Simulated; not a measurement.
Two structures of C2H8AlNO, closed shell, reached by relaxing down either side of one saddle point (PBE0-D4/def2-TZVP). Energies are electronic, without zero-point energy. Program: an electronic-structure code. Basis: def2-TZVPP and def2-QZVPP. Cores are frozen in the correlated methods. Extrapolation: Hartree–Fock as exp(−7.88 √X), correlation as X^−2.97. First:

```csv
atom,x (Å),y (Å),z (Å)
Al1,0.1544,0.4543,-0.1108
N2,1.8396,0.1960,0.3654
O3,-0.9459,-0.8192,0.0572
C4,-0.8821,-2.1349,0.5080
H5,0.1134,-2.4130,0.8811
C6,-0.4780,2.1436,-0.8252
H7,2.2247,-0.6596,0.7300
H8,2.5594,0.8969,0.3021
H9,-1.1394,-2.8298,-0.2997
H10,-1.5971,-2.2934,1.3234
H11,-0.7083,2.0557,-1.8912
H12,-1.3990,2.4602,-0.3284
H13,0.2583,2.9430,-0.7119
```

Second:

Al1  (-0.355, 0.017, -0.061)
N2  (1.632, -0.288, 0.273)
O3  (-0.692, -1.533, -0.785)
C4  (-1.157, -1.562, 0.615)
H5  (1.685, -1.270, 0.006)
C6  (-0.569, 1.871, -0.628)
H7  (2.279, 0.238, -0.306)
H8  (1.928, -0.202, 1.239)
H9  (-0.654, -2.334, 1.206)
H10  (-2.239, -1.700, 0.685)
H11  (-0.005, 2.086, -1.542)
H12  (-1.618, 2.095, -0.839)
H13  (-0.236, 2.580, 0.136)
(Å)

(1) Which bonds change from the first to the second?

(2) Give the saddle point's structure and its height above each. (An estimate is asked for; the value comes from the calculation.)

The T1 diagnostic stays at or below 0.014.

Results:

(1) C₂H₈AlNO ([CH3][O][Al]([CH3])[NH2]) → C₂H₅AlO ([CH3][Al]1[CH2][O]1) + NH₃ (still joined by a long Al–N bond); bonds formed: Al1–C4, N2–H5; bonds broken: C4–H5; bonds weakened to dative contacts: Al1–N2.

(2) Computed: 2.819 eV above the first and 0.925 eV above the second (CCSD(T) at an estimated basis limit (MP2 extrapolated from triple and quadruple zeta, plus CCSD(T) − MP2 in triple zeta)).
Al1  (-0.110, 0.113, -0.390)
N2  (1.616, -0.362, 0.294)
O3  (-0.779, -1.359, -0.966)
C4  (-0.767, -1.584, 0.484)
H5  (0.666, -1.014, 0.824)
C6  (-0.636, 1.965, -0.605)
H7  (2.269, -0.903, -0.257)
H8  (2.118, 0.206, 0.962)
H9  (-0.373, -2.581, 0.716)
H10  (-1.770, -1.511, 0.918)
H11  (-0.333, 2.338, -1.589)
H12  (-1.721, 2.075, -0.536)
H13  (-0.180, 2.617, 0.145)
(Å)

Labels in which every atom is bracketed show which atoms are joined, not bond orders.

For scale, one of the runs: CCSD(T)/def2-TZVPP, 278 basis functions, launched by `dft run in.yaml --threads 8 --pin off --events-out ev --progress --plain --max-ram 19148MiB`. Time: 63 s of wall clock on 8 CPU threads of a Oxide Virtual Turin-like; the host was shared. Peak host memory: 7.9 GiB.
